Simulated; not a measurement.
B3LYP has the VWN-RPA correlation part, as in Gaussian. 

## C44 fullerene with 8 fused pentagon pairs (ring spiral 1 2 4 7 9 12 13 16 18 21 23 24) (charge 0, multiplicity 1)

Level of theory: the program with B3LYP-D3(BJ)/def2-SVP // GFN2-xTB.

The HOMO is -6.14 eV and the dipole moment comes out as 0.00 D. The LUMO is -4.37 eV and the HOMO–LUMO gap comes out as 1.76 eV. The vertical ionisation energy (Delta-SCF) is 7.48 eV and the vertical electron affinity (Delta-SCF) is 3.02 eV. The total energy comes out as -1675.2207 Ha and the cost comes out as roughly 90 core-minutes.

Bond lengths (Å): C1–C2 1.475, C1–C5 1.438, C1–C25 1.379, C2–C3 1.379, C2–C23 1.438, C3–C4 1.467, C3–C33 1.434, C4–C5 1.427, C4–C44 1.403, C5–C6 1.408, C6–C7 1.417, C6–C30 1.463, C7–C8 1.459, C7–C43 1.407, C8–C9 1.417, C8–C31 1.407, C9–C10 1.408, C9–C42 1.463, C10–C11 1.438, C10–C14 1.427, C11–C12 1.475, C11–C37 1.379, C12–C13 1.379, C12–C39 1.438, C13–C14 1.467, C13–C17 1.434, C14–C15 1.403, C15–C16 1.459, C15–C31 1.415, C16–C17 1.462, C16–C27 1.375, C17–C18 1.388, C18–C19 1.463, C18–C29 1.456, C19–C20 1.417, C19–C39 1.408, C20–C21 1.459, C20–C41 1.407, C21–C22 1.417, C21–C29 1.407, C22–C23 1.408, C22–C32 1.463, C23–C24 1.427, C24–C25 1.467, C24–C28 1.403, C25–C26 1.434, C26–C27 1.462, C26–C30 1.388, C27–C28 1.459, C28–C29 1.415, C30–C31 1.456, C32–C33 1.388, C32–C41 1.456, C33–C34 1.462, C34–C35 1.375, C34–C44 1.459, C35–C36 1.462, C35–C40 1.459, C36–C37 1.434, C36–C42 1.388, C37–C38 1.467, C38–C39 1.427, C38–C40 1.403, C40–C41 1.415, C42–C43 1.456, C43–C44 1.415. Bond angles (°): C2–C1–C5 109.2, C2–C1–C25 106.8, C5–C1–C25 120.0, C1–C2–C3 106.8, C1–C2–C23 109.2, C3–C2–C23 120.0, C2–C3–C4 109.3, C2–C3–C33 122.1, C4–C3–C33 108.5, C3–C4–C5 108.3, C3–C4–C44 108.1, C5–C4–C44 122.5, C1–C5–C4 106.3, C1–C5–C6 118.4, C4–C5–C6 117.8, C5–C6–C7 118.0, C5–C6–C30 120.5, C7–C6–C30 106.1, C6–C7–C8 109.8, C6–C7–C43 122.8, C8–C7–C43 107.3, C7–C8–C9 109.8, C7–C8–C31 107.3, C9–C8–C31 122.8, C8–C9–C10 118.0, C8–C9–C42 106.1, C10–C9–C42 120.5, C9–C10–C11 118.4, C9–C10–C14 117.8, C11–C10–C14 106.3, C10–C11–C12 109.2, C10–C11–C37 120.0, C12–C11–C37 106.8, C11–C12–C13 106.8, C11–C12–C39 109.2, C13–C12–C39 120.0, C12–C13–C14 109.3, C12–C13–C17 122.1, C14–C13–C17 108.5, C10–C14–C13 108.3, C10–C14–C15 122.5, C13–C14–C15 108.1, C14–C15–C16 108.6, C14–C15–C31 118.6, C16–C15–C31 119.2, C15–C16–C17 107.8, C15–C16–C27 119.6, C17–C16–C27 120.7, C13–C17–C16 106.7, C13–C17–C18 118.8, C16–C17–C18 120.3, C17–C18–C19 119.4, C17–C18–C29 118.8, C19–C18–C29 108.1, C18–C19–C20 106.1, C18–C19–C39 120.5, C20–C19–C39 118.0, C19–C20–C21 109.8, C19–C20–C41 122.8, C21–C20–C41 107.3, C20–C21–C22 109.8, C20–C21–C29 107.3, C22–C21–C29 122.8, C21–C22–C23 118.0, C21–C22–C32 106.1, C23–C22–C32 120.5, C2–C23–C22 118.4, C2–C23–C24 106.3, C22–C23–C24 117.8, C23–C24–C25 108.3, C23–C24–C28 122.5, C25–C24–C28 108.1, C1–C25–C24 109.3, C1–C25–C26 122.1, C24–C25–C26 108.5, C25–C26–C27 106.7, C25–C26–C30 118.8, C27–C26–C30 120.3, C16–C27–C26 120.7, C16–C27–C28 119.6, C26–C27–C28 107.8, C24–C28–C27 108.6, C24–C28–C29 118.6, C27–C28–C29 119.2, C18–C29–C21 108.3, C18–C29–C28 120.5, C21–C29–C28 117.8, C6–C30–C26 119.4, C6–C30–C31 108.1, C26–C30–C31 118.8, C8–C31–C15 117.8, C8–C31–C30 108.3, C15–C31–C30 120.5, C22–C32–C33 119.4, C22–C32–C41 108.1, C33–C32–C41 118.8, C3–C33–C32 118.8, C3–C33–C34 106.7, C32–C33–C34 120.3, C33–C34–C35 120.7, C33–C34–C44 107.8, C35–C34–C44 119.6, C34–C35–C36 120.7, C34–C35–C40 119.6, C36–C35–C40 107.8, C35–C36–C37 106.7, C35–C36–C42 120.3, C37–C36–C42 118.8, C11–C37–C36 122.1, C11–C37–C38 109.3, C36–C37–C38 108.5, C37–C38–C39 108.3, C37–C38–C40 108.1, C39–C38–C40 122.5, C12–C39–C19 118.4, C12–C39–C38 106.3, C19–C39–C38 117.8, C35–C40–C38 108.6, C35–C40–C41 119.2, C38–C40–C41 118.6, C20–C41–C32 108.3, C20–C41–C40 117.8, C32–C41–C40 120.5, C9–C42–C36 119.4, C9–C42–C43 108.1, C36–C42–C43 118.8, C7–C43–C42 108.3, C7–C43–C44 117.8, C42–C43–C44 120.5, C4–C44–C34 108.6, C4–C44–C43 118.6, C34–C44–C43 119.2.
